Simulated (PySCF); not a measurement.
C2H9BS, singlet, at a GFN2-xTB geometry; PBE0/6-31G, IEF-PCM(water) run with PySCF.

Starting point, a job that works:

Input for PySCF:
```python
from pyscf import gto, scf, dft, solvent

mol = gto.Mole()
mol.atom = '''
    B     0.74876336    0.37080981   -0.20518023
    H     1.70884926   -0.24377183   -0.52030380
    C     0.80843910    1.11867143    1.21087965
    H     1.53244600    1.93048857    1.16183246
    H     1.12942402    0.46681741    2.02271045
    H    -0.14164119    1.56529380    1.50544390
    C    -0.03163579    1.13545533   -1.38140737
    H     0.56128551    1.99329240   -1.69488023
    H    -1.00331780    1.52807147   -1.07806736
    H    -0.18624471    0.52787035   -2.27448840
    S    -0.58996990   -1.31731841    0.22296149
    H    -1.65781279   -0.54197650    0.41382356
    H    -0.90810663   -1.52780070   -1.05438700
'''
mol.basis = '6-31g'
mol.verbose = 3
mol.build()

mf = dft.RKS(mol)
mf.xc = 'pbe0'
mf = mf.PCM()
mf.with_solvent.method = 'IEF-PCM'
mf.with_solvent.eps = 78.3553
mf.kernel()
```

It converges to -504.30637 Eh.

Edit:
```diff
 mf.with_solvent.method = 'IEF-PCM'
-mf.with_solvent.eps = 78.3553
+mf.with_solvent.eps = 1.78
 mf.kernel()
```

Q: Predict the outcome of the edited job.

A: The optical dielectric constant of water was typed for the static one. The run ends without an error, but with the wrong result: -504.29907 Eh against -504.30637 Eh for the correct input (4.58 kcal/mol).

Edit:
```diff
 mf.with_solvent.method = 'IEF-PCM'
-mf.with_solvent.eps = 78.3553
+mf.with_solvent.eps = 'water'
 mf.kernel()
```

Q: What happens when this is run?

A: Eps was given the solvent's name. The run stops with an error: `TypeError: unsupported operand type(s) for -: 'str' and 'float'`.

Edit:
```diff
 mf.xc = 'pbe0'
-mf = mf.PCM()
-mf.with_solvent.method = 'IEF-PCM'
-mf.with_solvent.eps = 78.3553
+mf.PCM()
 mf.kernel()
```

Q: What does the program do after this edit?

A: mf.PCM() returns a new object, which wasn't kept. The run ends without an error, but with the wrong result: -504.29580 Eh against -504.30637 Eh for the correct input (6.63 kcal/mol).
